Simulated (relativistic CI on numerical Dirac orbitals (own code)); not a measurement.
Computed by Dirac-Coulomb-Breit CI, orbitals from a KLI potential per configuration, QED by a radiative potential, unscaled Slater integrals (own radial code, finite nucleus).

The strongest absorption lines from the ground level of an ion, among the configurations computed and to levels below about 389 eV (vacuum wavelength in Å, gf): 34.562 (0.11), 35.269 (0.077), 35.521 (0.11), 35.918 (0.87), 36.016 (0.49), 36.283 (0.078), 103.22 (1.7), 199.22 (0.44).

(1) Which ion is it?
A. Ac28+
B. Fr26+
C. Ac26+
D. Ac30+

## Answers

(1) A. Ac28+ has 61 electrons and the ground level 4f14.5s 2S_1/2; the strongest line goes to 4f14.5p 2P°_3/2. The pattern of lines fixes the number of electrons, and along that sequence the line energies rise steadily with the charge (about as its square where n changes within one kind of shell, about linearly where n is kept but much faster in heavy ions where fine structure, which grows about as Z⁴, sets the gap, and irregularly where shells cross), which fixes Z. Configurations outside the model, such as inner-shell arrays, can give stronger lines. At this charge energies of transitions that change n are usually good to better than 1 %, and those within a shell (Δn = 0) to a few per cent.

LS names give the leading component of a level, which can be under half, so a name can repeat, a term be missing and a line seem to break the LS rules.

Timing: the calculation behind this needed 2 s on one thread (processor not recorded).
